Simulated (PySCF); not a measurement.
Positional isomers: azulene boryl. Isolated molecules, 0 K electronic values unless said otherwise. One relaxed conformer stands for each flexible species; it need not be the lowest. Strings in code marks are SMILES.

The S1 excitation (TDA) from two functionals at the same geometries (PBE0-D3(BJ)/def2-SVP), both in PySCF: PBE-D3(BJ)/def2-TZVP and ωB97X-D3(BJ)/def2-TZVP. Excitations are Tamm–Dancoff values on a coarser integration grid. The basis has no diffuse functions, so Rydberg states are missing or too high.

| species | PBE-D3(BJ)/def2-TZVP (eV) |
|---|---|
| `Bc1ccc2cccc-2cc1` | 1.87 |
| `Bc1ccc2cccccc1-2` | 2.50 |
| `c1ccc2-c1cccc(c2)B` | 2.49 |
| `c1c2ccccc(B)c-2cc1` | 1.79 |

### Question
What does ωB97X-D3(BJ)/def2-TZVP give for each?

### Answer

- `Bc1ccc2cccc-2cc1`: 2.21
- `Bc1ccc2cccccc1-2`: 2.78
- `c1ccc2-c1cccc(c2)B`: 2.68
- `c1c2ccccc(B)c-2cc1`: 2.12
Over these rows, drawn at random from the members with no instability flagged (it was tested for open shells, ions and some series alone), PBE minus ωB97X-D3(BJ): mean -0.29 eV, from -0.34 eV to -0.19 eV.
